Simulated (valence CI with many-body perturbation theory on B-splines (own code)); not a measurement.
# Energy levels of Mc9+

Calculated by relativistic CI+MBPT: six valence electrons over a frozen Dirac-Fock core [Rn] 5f14, radial functions for each j: 7 s, 7 p, 8 d, 6 f, 4 g, 1 h, with the one-electron correlation potential Σ1 (screened to all orders), the two-electron term Σ2, the three-electron term Σ3, Breit, model QED; selected single and double excitations, second order for the rest, scaled by the run's own slope (own B-spline code, finite nucleus).

No measured spectrum was set against this ion. As an estimate, terms of the open shell hold to 2 to 4 % of their energy, and close levels can change places. Core correlation moves these levels by up to 4000 cm⁻¹, and in measured spectra 5 to 20 % of such shifts remained as error; rates that hang on mixing are uncertain with them. Not all symmetries were solved, so the list stops early. Among the levels kept, up to 980 cm⁻¹ of a level comes from second order outside the variational space, and about a tenth of that is noise between levels of different J, which matters for small intervals. Only levels of the ground parity were solved; by the run's estimate the other parity begins above the list, which can be wrong where configurations are misplaced. The start configuration was taken from a lighter ion of the sequence.

Levels 1 to 5 of 5, with energies above the lowest level, (6d3/2^4 6d5/2^2) J=4. "Leading %" is the weight of the configuration and term that name the level; weights of strongly mixed levels are sums over their largest components and can fall short. In the jj column 3d3/2^4 stands for four electrons in 3d with j = 3/2. Lifetimes count E1, E2, E3, M1 and M2 decay at the calculated energies, and are blank where another channel may lead or the interval is too uncertain; long ones can be off by a factor of two.

```tsv
No.	Configuration	Term	J	E (eV)	Leading %	Second component	Lifetime	Leading jj
1	6d6	3F	4	0.0000	37	37 % 6d6 5D		6d3/2^4 6d5/2^2 (93 %)
2	6d6	3P	2	0.8675	38	21 % 6d6 3D	1500 s	6d3/2^4 6d5/2^2 (93 %)
3	6d6	3P	0	2.793	48	28 % 6d6 1S	7.50 s	6d3/2^4 6d5/2^2 (83 %)
4	6d6	5D	3	4.929	67	18 % 6d6 3F	589 μs	6d3/2^3 6d5/2^3 (93 %)
5	6d6	5D	4	5.356	41	22 % 6d6 3H	564 μs	6d3/2^3 6d5/2^3 (92 %)
```

The ionisation energy to 6d5 4P_5/2 of the next ion comes out as 141.21 eV. All 5 levels together are meant to be complete up to 5.440 eV.

Run time: the calculation behind this took 37 min on one thread of Intel Xeon at 2.3 GHz. The host was shared with other jobs.
